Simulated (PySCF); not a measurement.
B(AsH2)2(H) (As2BH5), SMILES [AsH2]B[AsH2]. Heavy atoms are numbered as in [BH:1]([AsH2:2])[AsH2:5]. Hydrogens are named by the atom that carries them.

Geometry optimised at B3LYP-D3(BJ)/def2-SVP. This is a generated structure with no PubChem entry under its InChIKey; it may be hypothetical.

Computed with r2SCAN/def2-TZVPD (PySCF).

Mulliken values depend strongly on the basis, most of all with diffuse functions as here. ESP charges are fitted to the potential on shells at 1.4 to 2.0 van der Waals radii. Atomic charges (e), one atom of each kind:

| atom | meta-Löwdin | IAO | ESP fit | Mulliken |
|---|---|---|---|---|
| B1 (BH) | -0.22 | -0.27 | … | 0.15 |
| As2 (AsH2) | 0.06 | 0.13 | … | -0.36 |
| H on As2 | 0.02 | 0.00 | … | 0.14 |
| H on B1 | 0.04 | 0.04 | … | 0.03 |

Question: Complete the blanks. (Estimate from the structure and the level; the computed values follow.)

Answer: 
- B1 (BH), ESP fit: 0.10
- As2 (AsH2), ESP fit: -0.19
- H on As2, ESP fit: 0.07
- H on B1, ESP fit: -0.01
